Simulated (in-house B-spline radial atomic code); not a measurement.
# Ionising Mt V (Mt4+) with different functionals

Computed with a B-spline radial code for spherical atoms: four-component Dirac-Coulomb Hamiltonian, Fermi nucleus of rms radius 6.01962 fm, spin-restricted, spherical fractional occupations for the functionals, and exact exchange of hybrids averaged over the configuration. The ionisation energy is the difference of two self-consistent energies, [Rn] 5f14 6d5 → [Rn] 5f14 6d4, without Breit or QED terms; ε is the level of the shell that loses the electron (mean over j). The electron is taken from both j subshells in proportion to 2j + 1, so the result is a j average, not the step between ground levels.

```
   method                    rung  ΔSCF (eV)  -ε(6d) (eV)
BHandHLYP           global hybrid      52.18        49.35
     PBE0           global hybrid          ?            ?
    HSE06  range-separated hybrid      52.33        47.37
  LC-wPBE  range-separated hybrid          ?            ?
```

Task: What does LC-wPBE give?

Result: ΔSCF 52.26 eV, and -ε(6d) = 50.64 eV.

Task: What does PBE0 give?

Result: ΔSCF 52.36 eV, and -ε(6d) = 47.81 eV.

Task: Among the functionals, which spreads more, the ΔSCF values or the orbital energies?

Result: The orbital energies: ΔSCF values span about 0.18 eV and the orbital energies 3.27 eV; here energy differences depend much less on the functional than eigenvalues do.

Task: How do they compare with the NIST value?

Result: NIST lists 50 eV ± 1.9 (tabulated theory, ground level to ground level). Errors run from +2.18 to +2.36 eV; all lie within about twice that uncertainty, so the table can't rank the methods.

Run times: 4 timed runs behind this took 5.5 to 28 s of wall time each, on one thread (processor not recorded).
